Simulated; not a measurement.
A set of 12 reactions (substitution), with CCSD(T)/CBS values in kJ/mol:

```json
{"reaction": "`CC(C)[SiH3]` + `[SH][GeH3]` → `C[S][GeH3]` + `CC[SiH3]`", "ΔE": "9.8"}
{"reaction": "`CCCNC` + CH₃NH₂ → `CNCNC` + `CC`", "ΔE": "12.5"}
{"reaction": "`CC(C)(C)C(C)(C)C` + `N=C=CO` → `COC=C=N` + `CC(C)C(C)(C)C`", "ΔE": "42.7"}
{"reaction": "`CCC[S][AlH2]` + `OC(F)(F)F` → `CCOC(F)(F)F` + `C[S][AlH2]`", "ΔE": "36.0"}
{"reaction": "`CCCCOC(C)(C)C` + `COC(=O)O` → `CCCOC(=O)OC` + `COC(C)(C)C`", "ΔE": "45.6"}
{"reaction": "`C=C(C)C(=O)OC` + `[NH2][In]([F])[F]` → `C[NH][In]([F])[F]` + `C=CC(=O)OC`", "ΔE": "56.6"}
{"reaction": "`C[SiH2]O` + `OCC=S` → `COCC=S` + `O[SiH3]`", "ΔE": "103.3"}
{"reaction": "`CC(O)(F)C=N` + H₂S → `CC(O)(F)S` + `C=N`", "ΔE": "32.9"}
{"reaction": "`C[Se]CO` + `BN` → `BNCO` + `C[SeH]`", "ΔE": "12.7"}
{"reaction": "`C[O][Al]([Cl])[O]C` + `CNBN` → `CN(C)BN` + `C[O][Al]([OH])[Cl]`", "ΔE": "-38.2"}
{"reaction": "`CCF` + `CCCO` → `CCCOCC` + H–F", "ΔE": "-10.7"}
{"reaction": "`C=C(Cl)C(C)=O` + H₂Se → `CC(=O)[SeH]` + `C=CCl`", "ΔE": "-3.0"}
```

Calculated with an electronic-structure code (gas phase, PBE0-D4/def2-TZVP geometries, no zero-point term in ΔE). CCSD(T)/CBS is the MP2 limit (def2-TZVPP, def2-QZVPP) plus CCSD(T) − MP2 in def2-TZVPP, frozen cores. This one scheme is used for every species. DFT in def2-TZVPP. B3LYP here is the variant with VWN-RPA as its local correlation; programs differ in this. def2 core potentials past Kr. For Ge, In, Se outer-core shells are correlated without core-valence functions, which leaves a few kJ/mol of doubt a bond. Scalar relativity is left out up to krypton. Each species was taken in one conformer, which may not be the lowest.

Task: Give the mean, mean absolute and largest difference (level minus CCSD(T)/CBS, kJ/mol) for: PBE-D4, PBE0-D4, B3LYP-D4, ωB97M-V, B2PLYP, PBE, r2SCAN, PBE0, B3LYP, HF/def2-TZVPP, MP2/def2-TZVPP, CCSD/def2-TZVPP, HF/def2-QZVPP, MP2/CBS(def2). (Estimate.)

Result: The calculation gave: 
```csv
level,mean,mean absolute,largest
PBE-D4,-1.2,4.9,-12.2
PBE0-D4,0.1,2.9,7.0
B3LYP-D4,-2.6,5.5,-13.6
ωB97M-V,0.3,2.6,8.6
B2PLYP,-2.6,5.5,-14.6
PBE,-2.5,7.5,-15.4
r2SCAN,-0.8,5.5,12.3
PBE0,-1.1,5.2,-13.1
B3LYP,-4.6,9.8,-25.6
HF/def2-TZVPP,-5.3,13.8,-34.5
MP2/def2-TZVPP,1.6,3.3,6.3
CCSD/def2-TZVPP,-0.4,3.4,-6.3
HF/def2-QZVPP,-5.5,13.9,-34.7
MP2/CBS(def2),1.8,4.4,7.3
```

The largest T1 diagnostic in the set is 0.016, for `[NH2][In]([F])[F]` (customary mark 0.02).

CCSD(T)/CBS is a level of theory with its own doubt, and the functionals carry their triple-zeta basis error, so these figures describe this set and don't rank the functionals.

Wall times of runs on species here (2 to 27 atoms): PBE-D4/def2-TZVPP single point (48 runs), 0.2 to 7 s each on 2 to 6 threads, plus one NVIDIA H100 GPU for 9 of the runs; B97M-V/def2-TZVPP single point (39 runs), 0.45 to 19 s each on 2 to 6 threads, plus one NVIDIA H100 GPU for 6 of the runs; CCSD(T)/def2-QZVPP single point (8 runs), 0.75 s to 4.8 min each on 2 to 4 threads, plus one NVIDIA H100 GPU for one of the runs; PBE0-D4/def2-TZVP vibrational analysis (34 runs), 1.2 s to 3 min each on 2 to 4 threads, plus one NVIDIA H100 GPU for one of the runs. They ran on various AMD EPYC, Arm Neoverse and Intel Xeon processors (where recorded). Some hosts and some GPUs were shared, and the program was a development build.
